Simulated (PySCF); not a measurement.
The aim was a calculation of C₃H₅O, charge -1, singlet, at a GFN2-xTB geometry (in this run its highest filled SCF level lies above zero, so its values depend strongly on the basis, on diffuse functions most of all) with M06L/def2-SV(P) run with PySCF.

Input for PySCF:
```python
from pyscf import gto, scf, dft

mol = gto.Mole()
mol.atom = '''
    O    -0.676534    0.120809    1.218495
    C    -0.061269    0.128940    0.108473
    C     0.326122    1.211839   -0.611460
    C     0.290182   -1.256711   -0.499632
    H     0.903076   -1.822173    0.205539
    H     0.125148    2.217325   -0.269084
    H     0.850117    1.122950   -1.554894
    H     0.830138   -1.163729   -1.442472
    H    -0.626420   -1.825252   -0.671333
'''
mol.basis = 'def2-sv(p)'
mol.charge = -1
mol.spin = 0
mol.verbose = 4
mol.build()

mf = dft.RKS(mol)
mf.xc = 'm06l'
mf.grids.level = 0
mf.kernel()
```

It wrote (shortened):

```
PySCF version 2.14.0

[INPUT] verbose = 4
[INPUT] num. atoms = 9
[INPUT] num. electrons = 32
[INPUT] charge = -1
[INPUT] spin (= nelec alpha-beta = 2S) = 0
[INPUT] symmetry False subgroup None
[INPUT] Mole.unit = angstrom
[INPUT] Symbol           X                Y                Z      unit          X                Y                Z       unit  Magmom
[INPUT]  1 O     -0.676534000000   0.120809000000   1.218495000000 AA   -1.278463973956   0.228295923383   2.302621834152 Bohr   0.0
[INPUT]  2 C     -0.061269000000   0.128940000000   0.108473000000 AA   -0.115781629926   0.243661286501   0.204984261910 Bohr   0.0
[INPUT]  3 C      0.326122000000   1.211839000000  -0.611460000000 AA    0.616281263195   2.290043817067  -1.155491936127 Bohr   0.0
[INPUT]  4 C      0.290182000000  -1.256711000000  -0.499632000000 AA    0.548364506279  -2.374839607728  -0.944167643069 Bohr   0.0
[INPUT]  5 H      0.903076000000  -1.822173000000   0.205539000000 AA    1.706566309668  -3.443407921577   0.388412417917 Bohr   0.0
[INPUT]  6 H      0.125148000000   2.217325000000  -0.269084000000 AA    0.236495445037   4.190136979151  -0.508495064502 Bohr   0.0
[INPUT]  7 H      0.850117000000   1.122950000000  -1.554894000000 AA    1.606488303837   2.122067951580  -2.938323812729 Bohr   0.0
[INPUT]  8 H      0.830138000000  -1.163729000000  -1.442472000000 AA    1.568733465594  -2.199129093214  -2.725877022354 Bohr   0.0
[INPUT]  9 H     -0.626420000000  -1.825252000000  -0.671333000000 AA   -1.183762238950  -3.449226388315  -1.268635508383 Bohr   0.0

nuclear repulsion = 112.003742661286
number of shells = 34
number of NR pGTOs = 116
number of NR cGTOs = 66
basis = def2-sv(p)
ecp = {}

******** <class 'pyscf.dft.rks.RKS'> ********
method = RKS
initial guess = minao
damping factor = 0
level_shift factor = 0
DIIS = <class 'pyscf.scf.diis.CDIIS'>
diis_start_cycle = 1
diis_space = 8
diis_damp = 0
SCF conv_tol = 1e-09
SCF conv_tol_grad = None
SCF max_cycles = 50
direct_scf = True
direct_scf_tol = 1e-13
XC library pyscf.dft.libxc version 7.1.2
    S. Lehtola, C. Steigemann, M. J. T. Oliveira, and M. A. L. Marques,  SoftwareX 7, 1–5 (2018)
XC functionals = m06l
    Y. Zhao and D. G. Truhlar,  J. Chem. Phys. 125, 194101 (2006)
    Y. Zhao and D. G. Truhlar,  J. Chem. Phys. 125, 194101 (2006)
    Y. Zhao and D. G. Truhlar,  Theor. Chem. Acc. 120, 215 (2008)
radial grids:
    Treutler-Ahlrichs [JCP 102, 346 (1995); DOI:10.1063/1.469408] (M4) radial grids

becke partition: Becke, JCP 88, 2547 (1988); DOI:10.1063/1.454033
pruning grids: <function nwchem_prune>
grids dens level: 0
symmetrized grids: False
atomic radii adjust function: <function treutler_atomic_radii_adjust>
small_rho_cutoff = 0
Set gradient conv threshold to 3.16228e-05
Initial guess from minao.
tot grids = 7448
init E= -192.512718491642
  HOMO = -0.283619885387139  LUMO = -0.0535596718539635  gap/eV = 6.26026
cycle= 1 E= -192.124797820222  delta_E= 0.388  |g|= 0.951  |ddm|= 3.04
  HOMO = 0.246329079300009  LUMO = 0.283455791772765  gap/eV = 1.01027
cycle= 2 E= -189.549189254716  delta_E= 2.58  |g|= 2.73  |ddm|=   33
  HOMO = 0.07179307522112  LUMO = 0.263781291473978  gap/eV = 5.22427
cycle= 3 E= -192.208033948428  delta_E= -2.66  |g|= 0.719  |ddm|= 32.7
  HOMO = 0.0348685116617355  LUMO = 0.242469565823793  gap/eV = 5.64911
cycle= 4 E= -192.341795796814  delta_E= -0.134  |g|= 0.174  |ddm|= 0.953
  HOMO = 0.0685868761789368  LUMO = 0.249714653792363  gap/eV = 4.92874
cycle= 5 E= -192.346726407965  delta_E= -0.00493  |g|= 0.117  |ddm|= 0.45
  HOMO = 0.0673848567378883  LUMO = 0.256885659404411  gap/eV = 5.15658
cycle= 6 E= -192.350422101245  delta_E= -0.0037  |g|= 0.031  |ddm|= 0.179
  HOMO = 0.0679672464966781  LUMO = 0.258000902843058  gap/eV = 5.17108
cycle= 7 E= -192.350664272898  delta_E= -0.000242  |g|= 0.00446  |ddm|= 0.039
  HOMO = 0.0684514916366887  LUMO = 0.257911402355531  gap/eV = 5.15547
cycle= 8 E= -192.350669147768  delta_E= -4.87e-06  |g|= 0.00215  |ddm|= 0.0116
  HOMO = 0.0682881586599691  LUMO = 0.257866444501348  gap/eV = 5.15869
cycle= 9 E= -192.350670147436  delta_E= -1e-06  |g|= 0.000533  |ddm|= 0.00247
  HOMO = 0.0683321520829807  LUMO = 0.257857383269933  gap/eV = 5.15724
cycle= 10 E= -192.350670227195  delta_E= -7.98e-08  |g|= 8.14e-05  |ddm|= 0.00123
  HOMO = 0.068325521312631  LUMO = 0.257858639033796  gap/eV = 5.15746
cycle= 11 E= -192.350670228981  delta_E= -1.79e-09  |g|= 1.56e-05  |ddm|= 0.000141
  HOMO = 0.0683255212055607  LUMO = 0.257859441773421  gap/eV = 5.15748
cycle= 12 E= -192.350670228931  delta_E= 5.02e-11  |g|= 2.2e-05  |ddm|= 6.37e-05
  HOMO = 0.068325574983878  LUMO = 0.257858174273623  gap/eV = 5.15744
Extra cycle  E= -192.350670228251  delta_E= 6.8e-10  |g|= 5.79e-05  |ddm|= 0.000114
converged SCF energy = -192.350670228251
```

Task: Diagnose this run.

Result: grids.level = 0 is too coarse. The run ends without an error, but with the wrong result: -192.35067 Eh against -192.35157 Eh for the correct input (0.567 kcal/mol). Signs: electrons on the grid 31.985 in place of 32.000. Mend: leave the default.
```diff
 mf.xc = 'm06l'
-mf.grids.level = 0
 mf.kernel()
```
